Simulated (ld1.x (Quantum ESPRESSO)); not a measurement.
## Building the PAW potential for chromium (Cr) (LDA (PZ), scalar-relativistic).

* Element: Cr
* Generator: ld1.x (Quantum ESPRESSO) 7.5
* Type: PAW
* Functional: LDA (PZ)
* Relativity: scalar-relativistic
* Frozen core: [Ne]
* Valence charge: 14
* Reference configuration: 3s2 3p6 3d5 4s0.5 4p0 (charge +0.5)
* Partial waves: 3s (bound): rcut 1.20, rcutus 1.50 bohr; 4s (bound): rcut 1.20, rcutus 1.50 bohr; 3p (bound): rcut 1.65, rcutus 1.95 bohr; 4p (bound, empty): rcut 1.65, rcutus 1.95 bohr; 3d (bound): rcut 1.55, rcutus 1.90 bohr; 3d channel at 0.45 Ry: rcut 1.55, rcutus 1.90 bohr
* Local potential: all-electron potential smoothed inside 1.20 bohr (lloc = -2)
* Core correction: a·sin(br)/r model core, default radius (ld1.x builds one for every PAW set, though the input has nlcc=.false.)
* Augmentation charge: BESSEL, radius 0.85 bohr

Problem. Is the overlap operator S = 1 + Σ q|β⟩⟨β| positive definite (Bessel basis up to 400 Ry)?

Solution. No: its lowest eigenvalue is -0.194, in the p channel, so the generalised eigenproblem breaks down once the basis is large enough.

Its largest configuration-test error is +1.0 meV (3s2 3p6 3d5 4s1 4p0). Test run stopped at test 4 of 9 (negative rho), 1 before it not solved. Not counted: 3s2 3p6 3d4 4s0 4p0 (solver errors, printed error -1603 eV).

The ghost test of this file was not conclusive. Its overlap operator is not positive definite in a basis up to 400 Ry (lowest eigenvalue p -0.19), so the file is unfit for use: the generalised eigenproblem breaks down once the basis is large enough, and its test numbers describe a broken file.

Time and hardware: the calculation behind this needed 1.4 s (wall time) on one thread (processor not recorded).
